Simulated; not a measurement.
Neutral moscovium inside a hard spherical wall (all orbitals vanish at R), configuration held at [Rn] 5f14 6d10 7s2 7p3 and not refilled when levels cross. Method: scalar-relativistic Kohn-Sham, r2SCAN, spin-polarised, spherical densities, finite nucleus; open shells are filled with parallel spins first (spin-orbit coupling, left out, can overturn this in heavy ions); meta-GGA in the generalised Kohn-Sham scheme; Fermi nuclear charge, rms radius 6.1 fm (estimated from 0.836 A^(1/3) + 0.57 fm); computed with a radial shooting solver on a logarithmic mesh with Libxc functionals. Eigenvalues in eV for spin up, with the zero of energy where the potential of the charges vanishes at infinity; a dash marks a level that is unbound or too diffuse for the functional's potential to be trusted. A positive occupied level is held by the wall or, in an anion where self-interaction has pushed it up, behind a barrier. The pressure on the wall is -dE/dV.

R (bohr)  E (hartree)  kinetic (hartree)    e(6p)    e(6d)    e(7s)   e(7p)  e(7d, empty)  e(6f, empty)  pressure (GPa)
free      -50433.2695          68448.973  -87.509  -22.241  -19.475  -5.137             -             -               0
20        -50433.2695          68448.973  -87.509  -22.241  -19.475  -5.137             -             -        < 0.0001
15        -50433.2695          68448.973  -87.509  -22.241  -19.475  -5.137         1.285         2.621        < 0.0001
8         -50433.2644          68449.015  -87.253  -21.991  -19.256  -4.930         3.410         7.310           0.225
7         -50433.2528          68449.094  -86.882  -21.635  -18.954  -4.602         4.674         8.867           0.959
6         -50433.2145          68449.316  -86.068  -20.864  -18.313  -3.794         7.111        11.234            4.31
3.5       -50431.7260          68456.591  -75.605  -11.396   -8.983  11.937        38.581        30.485             476
1.5       -50321.5191          68861.599   81.927   184.01   318.34  451.50        578.54        304.42          346000

Time and hardware: 8 timed runs behind this took 0.31 to 0.33 s of wall time each (median 0.32 s), on one thread (processor not recorded).
